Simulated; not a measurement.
Molecule: AlH3, charge 0, multiplicity 3. 
Structure (B3LYP-D3(BJ)/def2-TZVP minimum search):
```
Al
H 1 1.5884
H 1 1.8763 2 101.76
H 3 0.8286 1 77.24 2 92.70
```
Charge 0, spin multiplicity 3.

Basis-set convergence of Hartree-Fock and CCSD correlation energies (hartree) with the program. Conventions: valence correlation only, UHF/UKS for unpaired electrons, spin-orbit terms neglected. Non-relativistic.

| basis | functions | E(HF) | E(corr, CCSD) |
|---|---|---|---|
| cc-pV(D+d)Z | 38 | -243.54206 | -0.09094 |
| cc-pV(T+d)Z | 81 | -243.55302 | -0.10436 |
| cc-pV(Q+d)Z | 154 | -243.55606 | -0.10800 |

**Question.** Extrapolate the correlation energy of the two largest sets (X = 3 and 4) as X^-3.

**Answer.** E(corr) = (64·(-0.10800) - 27·(-0.10436))/37 = -0.1107 Eh, an estimate of the basis-set limit. The largest set recovers 97.6 % of it.
